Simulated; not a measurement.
Reactions of `F[BH][GeH2][SH]`.

Isolated molecules relaxed with PBE0-D4/def2-TZVP; ΔE leaves out vibrations. CCSD(T)/CBS adds triple-zeta CCSD(T) − MP2 to the extrapolated MP2 energy (def2 sets, frozen cores). This one scheme is used for every species, atoms too. DFT in def2-TZVPP. Open shells (•) are unrestricted, without spin–orbit coupling. Spin–orbit coupling would lower the free atoms: a little for B, F, S; clearly for Ge. def2 core potentials past Kr. For Ge, Sn outer-core shells are correlated without core-valence functions, so the limit isn't a true one: a few kJ/mol of doubt a bond, and 10 to 20 or more in all where bonds break to atoms. Scalar relativity is left out up to krypton. One conformer a species, not always the lowest.

```csv
reaction,CCSD(T)/CBS(def2) (kcal/mol)
`F[BH][GeH2][SH]` → `BF` + `[SH][GeH]`,19.8
`F[BH][GeH2][SH]` + `[OH][GeH3]` → `FB[O][GeH3]` + `[SH][GeH3]`,-41.0
`F[BH][GeH2][SH]` + CH₃OH → `C[O][GeH2][SH]` + `BF`,?
`F[BH][GeH2][SH]` + `O[SiH3]` → `[SiH3][O][GeH2][SH]` + `BF`,?
`F[BH][GeH2][SH]` + `CON` → `NBF` + `C[O][GeH2][SH]`,?
`F[BH][GeH2][SH]` + `N[CH2][SnH3]` → `FBN[CH2][SnH3]` + `[SH][GeH3]`,-37.7
`F[BH][GeH2][SH]` + H₂ → `[SH][GeH3]` + `BF`,-7.6
`F[BH][GeH2][SH]` + HCl → `[SH][GeH2][Cl]` + `BF`,-21.1
`F[BH][GeH2][SH]` → B• + F• + Ge• + 4 H• + S•,604.2
```

Problem. Fill in the missing values. (An estimate is asked.)

Solution. Computed: `F[BH][GeH2][SH]` + CH₃OH → `C[O][GeH2][SH]` + `BF`: -12.1 kcal/mol; `F[BH][GeH2][SH]` + `O[SiH3]` → `[SiH3][O][GeH2][SH]` + `BF`: -15.2 kcal/mol; `F[BH][GeH2][SH]` + `CON` → `NBF` + `C[O][GeH2][SH]`: -97.1 kcal/mol.

Largest T1 diagnostic: 0.015, for `[SH][GeH]`.

Wall times of runs on species here (2 to 12 atoms): PBE0-D4/def2-TZVPP single point (17 runs), 0.05 to 6.5 s each; PBE0-D4/def2-TZVP vibrational analysis (15 runs), 0.15 s to 3.5 min each. They ran on 2 to 4 threads of various AMD EPYC, Arm Neoverse and Intel Xeon processors (where recorded). Some hosts were shared, so the times are rough. The program was a development build.
